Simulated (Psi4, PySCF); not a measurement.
The Psi4 input:
```
memory 2 GB

molecule {
0 2
  C     2.34449256   -0.09813638   -0.00073337
  C     0.88937594   -0.48778015   -0.21704361
  C    -0.04543918    0.71839659   -0.09204646
  C    -1.50354472    0.27416734   -0.25316904
  O    -2.00858632   -0.48751152    0.68447693
  H     2.65776752    0.64052160   -0.73593568
  H     2.48402591    0.32489821    0.99135532
  H     2.98696168   -0.97020344   -0.09670548
  H     0.58443175   -1.23051715    0.52249205
  H     0.77427526   -0.93476375   -1.20784599
  H     0.08186284    1.16614618    0.89499254
  H     0.19852652    1.46432205   -0.85103369
  H    -2.14713345    1.18699457   -0.35187235
  H    -1.66133505   -0.18719037   -1.26330719
}

set basis 6-31g*
set reference uks
set scf_type pk
set puream true
set d_convergence 1e-8
set dft_radial_points 99
set dft_spherical_points 590

energy('revpbe')
print_variables()
```

Problem. Give the equivalent PySCF input.

Solution. Several could match; the one computed here: 
```python
from pyscf import gto, scf, dft

mol = gto.M(
    atom='''
C     2.344493   -0.098136   -0.000733
C     0.889376   -0.487780   -0.217044
C    -0.045439    0.718397   -0.092046
C    -1.503545    0.274167   -0.253169
O    -2.008586   -0.487512    0.684477
H     2.657768    0.640522   -0.735936
H     2.484026    0.324898    0.991355
H     2.986962   -0.970203   -0.096705
H     0.584432   -1.230517    0.522492
H     0.774275   -0.934764   -1.207846
H     0.081863    1.166146    0.894993
H     0.198527    1.464322   -0.851034
H    -2.147133    1.186995   -0.351872
H    -1.661335   -0.187190   -1.263307
''',
    basis='6-31g*',
    charge=0,
    spin=1,
    verbose=4,
)

mf = dft.UKS(mol)
mf.xc = 'revpbe'
mf.grids.atom_grid = (99, 590)
mf.grids.prune = None
mf.kernel()
```

Both were run: Psi4 gave -232.910865 Eh and PySCF -232.910865 Eh, 0.000 mEh apart.
